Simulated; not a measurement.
Results of a calculation; reference values are marked as such.
Species: Es10+. Configuration: [Hg] 5f7 6p2.

Code: a radial shooting solver on a logarithmic mesh with Libxc functionals. Model: non-relativistic Kohn-Sham, LDA (Slater exchange, Perdew-Wang correlation), spin-unpolarised, spherical densities, point nucleus; relativity is left out, which matters for an element this heavy.

Energy parts (hartree):
part                       energy
total                 -30511.2151
kinetic                30503.7322
electron-nucleus      -71885.7110
Hartree                11344.6981
exchange-correlation    -473.9345

Orbitals (lengths in bohr, moments of r in powers of bohr):
| orbital | occ. | eigenvalue (hartree) | <r^2> | <r> |
|---|---|---|---|---|
| 1s | 2 | -4302.811 | 0.0003115 | 0.01527 |
| 2s | 2 | -762.4463 | 0.004756 | 0.06374 |
| 2p | 6 | -739.8819 | 0.003484 | 0.05369 |
| 3s | 2 | -201.1517 | 0.02834 | 0.1578 |
| 3p | 6 | -189.8952 | 0.02574 | 0.1493 |
| 3d | 10 | -168.7924 | 0.01933 | 0.1290 |
| 4s | 2 | -56.92921 | 0.1241 | 0.3324 |
| 4p | 6 | -51.59194 | 0.1235 | 0.3304 |
| 4d | 10 | -41.58319 | 0.1202 | 0.3238 |
| 4f | 14 | -27.59793 | 0.1079 | 0.3053 |
| 5s | 2 | -16.90611 | 0.4964 | 0.6671 |
| 5p | 6 | -14.71982 | 0.5318 | 0.6891 |
| 5d | 10 | -10.81805 | 0.6268 | 0.7448 |
| 6s | 2 | -6.40528 | 1.978 | 1.338 |
| 5f | 7 | -6.08223 | 0.9429 | 0.9042 |
| 6p | 2 | -5.64283 | 2.240 | 1.422 |

The highest occupied level is 6p at -153.55 eV. Virial ratio -V/T = 2.00025.

The calculation behind this took 0.12 s on one thread (processor not recorded).
